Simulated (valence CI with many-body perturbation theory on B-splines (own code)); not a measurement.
Sensitivity of CI+MBPT for Md⁷⁹⁺

Computed by relativistic CI+MBPT: four valence electrons over a frozen Dirac-Fock core [Ar], a basis of 6 s, 6 p, 5 d, 5 f, 1 g functions for each j, with the one-electron correlation potential Σ1, the two-electron term Σ2, the three-electron term Σ3, Breit, model QED; selected CI, second order for the rest, scaled by the run's own slope (own B-spline code, finite nucleus).

The last digits are not significant, and no measured levels were compared; by estimate large intervals hold to a few tenths of a per cent, small ones and those within an open d or f shell to about a per cent. Only levels of the ground parity were solved; by the run's estimate the other parity begins above the list, which can be wrong where configurations are misplaced.

The reference run has the lowest level (3d3/2^4) J=0 and an ionisation energy of 10930.2 eV. Its largest variational space holds 5024 state functions.

Levels are named by their leading jj configuration (3d3/2^4 stands for four electrons in 3d with j = 3/2), which in mixed levels can hold well under half, so a name can repeat and another be missing.

Changed runs:
A. Davidson tolerance 2e-05 → 0.0003
B. core polarisation of operators on → off
C. hole-hole ladder in Σ2 on → off
D. correlating orbitals by l 3 3 3 3 1 → 0 0 0 0 0 (bad on purpose)

Excitation energies of the reference run in cm⁻¹, and shifts in cm⁻¹:

```csv
Level,Reference,A,B,C,D
(3d3/2^3 3d5/2) J=1,2420600,0,0,-5027,-2009
(3d3/2^3 3d5/2) J=4,2540670,0,0,-7011,-1506
(3d3/2^3 3d5/2) J=2,2611370,0,0,-3568,-517
(3d3/2^3 3d5/2) J=3,2644640,0,0,-4873,-476
Ionisation energy (eV),10930.2,0,0,-1.1,-0.8
```

No effect on these energies: A, B.

Run times: 5 timed runs behind this took 7 to 12 s of wall time each (median 12 s), on one thread of Arm Neoverse V2. The hosts were shared with other jobs.
